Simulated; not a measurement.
Reactions of CH4FNSSi (`N[Si]1(F)CS1`).

Program: an electronic-structure code. Geometries: PBE0-D4/def2-TZVP. ΔE: electronic, gas phase. CCSD(T)/CBS adds triple-zeta CCSD(T) − MP2 to the extrapolated MP2 energy (def2 sets, frozen cores). This one scheme is used for every species. Functionals use def2-TZVPP. B3LYP here is the variant with VWN-RPA as its local correlation; programs differ in this. For Ge outer-core shells are correlated without core-valence functions, which leaves a few kJ/mol of doubt a bond. Scalar relativity is left out up to krypton. Each species was taken in one conformer, which may not be the lowest.

```json
{"reaction": "`N[Si]1(F)CS1` + H₂ → `N[SiH]1CS1` + H–F", "CCSD(T)/CBS(def2) (kJ/mol)": "118"}
{"reaction": "`N[Si]1(F)CS1` + SiH₄ → `F[Si]1([SiH3])CS1` + NH₃", "CCSD(T)/CBS(def2) (kJ/mol)": "?"}
{"reaction": "`N[Si]1(F)CS1` + `CCN[SiH3]` → `F[Si]1([SiH3])CS1` + `CCNN`", "CCSD(T)/CBS(def2) (kJ/mol)": "269"}
{"reaction": "`N[Si]1(F)CS1` + `B[SiH2][GeH3]` → `F[Si]1([GeH3])CS1` + `B[SiH2]N`", "CCSD(T)/CBS(def2) (kJ/mol)": "33"}
```

Task: Fill in the missing values. (Best estimate.)

Result: The calculation gave: `N[Si]1(F)CS1` + SiH₄ → `F[Si]1([SiH3])CS1` + NH₃: +60.6 kJ/mol.

Largest T1 diagnostic: 0.013, for `F[Si]1([SiH3])CS1`.

Wall times of runs on species here (2 to 13 atoms): PBE0-D4/def2-TZVPP single point (12 runs), 0.05 to 10 s each; PBE0-D4/def2-TZVP vibrational analysis (10 runs), 0.15 s to 5 min each. They ran on 2 to 4 threads of various AMD EPYC, Arm Neoverse and Intel Xeon processors (where recorded). Some hosts were shared, so the times are rough. The program was a development build.
